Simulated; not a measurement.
Ideal-gas functions of `[OH][GeH]([PH2])[Br]` at 600 K and 1 bar, from a frequency run at PBE0-D4/def2-TZVP.

Molar mass 203.52 g/mol, point group C1 (symmetry number 1), electronic degeneracy 1, moments of inertia 155.806, 403.985, 510.356 u Å². Harmonic wavenumbers (cm⁻¹, unscaled): 88, 116, 156, 172, 225, 296, 381, 625, 688, 716, 727, 747, 927, 1092, 2128, 2399, 2413, 3885.

Use S(trans) = R[1.5 ln M + 2.5 ln T − 1.1517]; rotational temperatures θ = 24.2544 K / I; S(rot) = R[ln(√π/σ · √(T³/θAθBθC)) + 1.5]; for each mode x = 1.438777 ν̃/T, S = R[x/(eˣ − 1) − ln(1 − e⁻ˣ)] and H = RT x/(eˣ − 1); 1 cm⁻¹ = 0.0119627 kJ/mol; R = 8.31446 J/(mol·K).

Q: By hand: the entropy, in J/(mol·K).

A: Translation 189.7. Rotation: θ = 0.1557, 0.06, 0.0475 K, giving 129.1. Vibration, mode by mode: 21.27, 18.98, 16.54, 15.74, 13.54, 11.34, 9.35, 5.69, 5.03, 4.77, 4.67, 4.50, 3.20, 2.34, 0.31, 0.18, 0.17, 0.01, in all 137.6. Electronic 0.0. Sum 456.4 J/(mol·K).

Q: By hand: H − E and G − E in kJ/mol, counted from the electronic energy.

A: Zero-point energy ½ × 17781 × 0.0119627 = 106.4; thermal vibration 39.5; translation, rotation and pV give 4 RT = 20.0. H − E = 165.9 kJ/mol, and G − E = 165.9 − 600 × 456.4/1000 = -107.9 kJ/mol.

Vibration gives 30 % of the entropy, 40.2 J/(mol·K) of it from the modes under 150 cm⁻¹: soft modes count most, and the harmonic formula is weakest for them. The sum counts one conformer and one mirror image; others add a mixing term.

Wall-clock times of runs on this molecule (8 atoms): PBE0-D4/def2-TZVP relaxation, 51 s; PBE0-D4/def2-TZVP vibrational analysis, 2.9 min. They ran on 4 threads of Arm Neoverse V1. The hosts were shared, so the times are rough. The program was a development build.
